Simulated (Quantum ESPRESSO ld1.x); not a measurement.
ld1.x (Quantum ESPRESSO 7.5) input

```
 &input
    zed=88.0,
    iswitch=1,
    rel=1,
    dft='EV93',
    config='[Rn] 7s1',
    verbosity='high',
    prefix='ld1',
    max_out_wfc=37,
    file_charge='ld1.rho',
 /
```

Command: `OMP_NUM_THREADS=1 ld1.x < ld1.in > ld1.out`

Output:

```
     Program LD1 v.7.5 starts

     --------------------------- All-electron run ----------------------------

     scalar relativistic calculation

     atomic number is 88.00
     dft =EV93   lsd =0 sic =0 latt =0  beta=0.20 tr2=1.0E-14
     Exchange-correlation= EV93
                           (   1   4  25   0   0   0   0)
     mesh =2137 r(mesh) = 100.55081 a.u. xmin = -8.00 dx = 0.00800
     1 Ry =  13.60569312 eV, c = 137.03599908

     n l     nl                  e(Ry)          e(Ha)          e(eV)
     1 0     1S 1( 2.00)   -7662.696769364   -3831.348384682-104256.3007385
     2 0     2S 1( 2.00)   -1408.691002762    -704.345501381 -19166.2174887
     2 1     2P 1( 6.00)   -1185.931202728    -592.965601364 -16135.4160093
     3 0     3S 1( 2.00)    -349.796481045    -174.898240523  -4759.2235766
     3 1     3P 1( 6.00)    -287.250143963    -143.625071981  -3908.2373083
     4 0     4S 1( 2.00)     -86.185066866     -43.092533433  -1172.6075716
     4 1     4P 1( 6.00)     -65.734353175     -32.867176587   -894.3614369
     3 2     3D 1(10.00)    -229.564710613    -114.782355306  -3123.3870045
     5 0     5S 1( 2.00)     -18.249477770      -9.124738885   -248.2967942
     5 1     5P 1( 6.00)     -12.168565926      -6.084282963   -165.5617737
     4 2     4D 1(10.00)     -43.976291770     -21.988145885   -598.3279305
     6 0     6S 1( 2.00)      -2.981226206      -1.490613103    -40.5616489
     5 2     5D 1(10.00)      -5.521869719      -2.760934860    -75.1288649
     4 3     4F 1(14.00)     -20.459210132     -10.229605066   -278.3617346
     6 1     6P 1( 6.00)      -1.631720134      -0.815860067    -22.2006834
     7 0     7S 1( 1.00)      -0.574128758      -0.287064379     -7.8114197

     final scf error:  7.1E-15 reached in  33 iterations

     Etot =  -49955.874123 Ry,  -24977.937062 Ha, -679684.293010 eV

     Ekin =   57805.151451 Ry,   28902.575725 Ha,  786479.151567 eV
     Encl = -125648.009428 Ry,  -62824.004714 Ha,-1709528.257792 eV
     Eh   =   18766.993748 Ry,    9383.496874 Ha,  255337.957774 eV
     Exc  =    -880.009894 Ry,    -440.004947 Ha,  -11973.144560 eV

     normalization and overlap integrals

     s(1S/1S) =  1.000000  <r> =   0.0145  <r2> =    0.0003  r(max) =   0.0088
     s(1S/2S) = -0.048565
     s(1S/3S) = -0.021275
     s(1S/4S) = -0.010714
     s(1S/5S) = -0.005201
     s(1S/6S) = -0.002217
     s(1S/7S) = -0.000773
     s(2S/2S) =  1.000000  <r> =   0.0611  <r2> =    0.0044  r(max) =   0.0515
     s(2S/3S) = -0.013905
     s(2S/4S) = -0.006661
     s(2S/5S) = -0.003197
     s(2S/6S) = -0.001359
     s(2S/7S) = -0.000474
     s(2P/2P) =  1.000000  <r> =   0.0564  <r2> =    0.0039  r(max) =   0.0436
     s(2P/3P) = -0.010596
     s(2P/4P) = -0.004833
     s(2P/5P) = -0.002202
     s(2P/6P) = -0.000826
     s(3S/3S) =  1.000000  <r> =   0.1577  <r2> =    0.0285  r(max) =   0.1458
     s(3S/4S) = -0.004925
     s(3S/5S) = -0.002274
     s(3S/6S) = -0.000959
     s(3S/7S) = -0.000334
     s(3P/3P) =  1.000000  <r> =   0.1611  <r2> =    0.0301  r(max) =   0.1470
     s(3P/4P) = -0.004073
     s(3P/5P) = -0.001786
     s(3P/6P) = -0.000666
     s(4S/4S) =  1.000000  <r> =   0.3437  <r2> =    0.1332  r(max) =   0.3245
     s(4S/5S) = -0.001644
     s(4S/6S) = -0.000677
     s(4S/7S) = -0.000235
     s(4P/4P) =  1.000000  <r> =   0.3686  <r2> =    0.1542  r(max) =   0.3460
     s(4P/5P) = -0.001319
     s(4P/6P) = -0.000481
     s(3D/3D) =  1.000000  <r> =   0.1463  <r2> =    0.0250  r(max) =   0.1204
     s(3D/4D) = -0.002992
     s(3D/5D) = -0.001134
     s(5S/5S) =  1.000000  <r> =   0.7320  <r2> =    0.5986  r(max) =   0.6884
     s(5S/6S) = -0.000431
     s(5S/7S) = -0.000148
     s(5P/5P) =  1.000000  <r> =   0.8257  <r2> =    0.7651  r(max) =   0.7639
     s(5P/6P) = -0.000299
     s(4D/4D) =  1.000000  <r> =   0.3841  <r2> =    0.1699  r(max) =   0.3516
     s(4D/5D) = -0.000930
     s(6S/6S) =  1.000000  <r> =   1.6752  <r2> =    3.1366  r(max) =   1.5199
     s(6S/7S) = -0.000078
     s(5D/5D) =  1.000000  <r> =   0.9945  <r2> =    1.1266  r(max) =   0.8822
     s(4F/4F) =  1.000000  <r> =   0.3876  <r2> =    0.1771  r(max) =   0.3093
     s(6P/6P) =  1.000000  <r> =   2.0812  <r2> =    4.8784  r(max) =   1.8417
     s(7S/7S) =  1.000000  <r> =   4.4353  <r2> =   22.0862  r(max) =   3.8755

     ------------------------ End of All-electron run ------------------------
```

Run on one thread of a shared host, so times are rough (Intel(R) Xeon(R) Processor @ 2.60GHz): 0.72 s of CPU time, 1.2 s wall, 33 iterations on 2137 mesh points.
